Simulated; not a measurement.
All-electron atom: Ta60+ in [Ne] 3s2 3d1 (not the ground configuration).

Method: Dirac Kohn-Sham, BP86, spin-unpolarised, spherical densities, point nucleus; open shells fill j = l - 1/2 first; computed with a radial shooting solver on a logarithmic mesh with Libxc functionals.

Energy parts (hartree):
total: -11472.0344
kinetic: 13246.4997
electron-nucleus: -25589.0258
Hartree: 1020.9142
exchange-correlation: -150.4224

Orbitals (lengths in bohr, moments of r in powers of bohr):
orbital  occ.  eigenvalue (hartree)       <r^4>      <r^2>  small-component weight
1s1/2       2             -2654.929   6.176e-07  0.0004777                7.57e-02
2s1/2       2             -596.6809  0.00008706   0.007103                1.75e-02
2p1/2       2             -580.3826  0.00005204   0.005060                1.75e-02
2p3/2       4             -532.2390  0.00007391   0.006188                1.60e-02
3s1/2       2             -242.7309    0.002333    0.03989                6.92e-03
3d3/2       1             -216.2756    0.001424    0.02936                6.22e-03
3d5/2       0             -213.2022    0.001527    0.03055                6.11e-03

The highest occupied level is 3d3/2 at -5885.2 eV. The density falls to 0.001 e/bohr^3 at r = 0.54 bohr.

Time and hardware: the run behind this needed 0.06 s on one thread (processor not recorded).
